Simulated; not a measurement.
Computed with an electronic-structure code on PBE0-D4/def2-TZVP structures; ΔE is electronic, products minus reactants. CCSD(T)/CBS is the MP2 limit (def2-TZVPP, def2-QZVPP) plus CCSD(T) − MP2 in def2-TZVPP, frozen cores. This one scheme is used for every species. Functionals use def2-TZVPP. Each species was taken in one conformer, which may not be the lowest.

Consider the substitution at a C–C bond: `OCC1=CB1` + `NBO` → `OBNCO` + `B1C=C1`.

`OCC1=CB1`:

```xyz
10

O    -1.753   -0.175   -1.138
C    -0.488   -0.705   -0.827
C     0.229    0.026    0.231
C     1.333   -0.042    1.003
B     0.484    1.134    1.170
H    -1.699    0.781   -1.049
H    -0.641   -1.745   -0.521
H     0.163   -0.732   -1.715
H     2.165   -0.711    1.176
H     0.207    2.169    1.669
```

`NBO`:

```xyz
7

N    -0.226    0.824   -0.642
B    -0.165   -0.283    0.209
O     1.064   -0.734    0.615
H     0.596    1.303   -0.968
H    -1.092    1.204   -0.975
H    -1.179   -0.819    0.568
H     1.003   -1.494    1.194
```

`OBNCO`:

Cartesian coordinates in Å:
```
O -1.052 2.258 -0.421
B -0.132 1.248 -0.413
N -0.439 -0.096 -0.125
C 0.518 -1.162 -0.078
O 0.741 -1.650 1.222
H -1.950 1.987 -0.217
H 1.001 1.539 -0.667
H -1.374 -0.381 0.129
H 1.442 -0.794 -0.537
H 0.167 -2.027 -0.646
H 1.077 -0.923 1.755
```

`B1C=C1`:

Z-matrix (Å, degrees):
```
B
C 1 1.467
C 1 1.467 2 54.6
H 1 1.182 2 152.7 3 -180.0
H 2 1.081 1 158.4 3 180.0
H 3 1.081 1 158.3 2 180.0
```

```csv
species,PBE0-D4 energy (Eh)
`OCC1=CB1`,-217.16184
`NBO`,-157.21481
`OBNCO`,-271.66381
`B1C=C1`,-102.69919
```

Task: Work out ΔE.

Result: ΔE = (-271.66381) + (-102.69919) − (-217.16184) − (-157.21481) = 0.01365 Eh = +35.8 kJ/mol. CCSD(T)/CBS gives +31.8 kJ/mol.

Largest T1 diagnostic among the species: 0.012.

Wall-clock times of runs on species here (6 to 11 atoms): PBE0-D4/def2-TZVPP single point (4 runs), 0.85 to 3.3 s each on 2 threads; PBE0-D4/def2-TZVP relaxation (4 runs), 4.5 to 32 s each on 2 threads, plus one NVIDIA H100 GPU for one of the runs; MP2/def2-QZVPP single point, 24 s on 2 threads; PBE0-D4/def2-TZVP vibrational analysis (3 runs), 16 s to 2.7 min each on 2 threads. They ran on various AMD EPYC, Arm Neoverse and Intel Xeon processors (where recorded). Some hosts and some GPUs were shared with other jobs. The program was a development build.
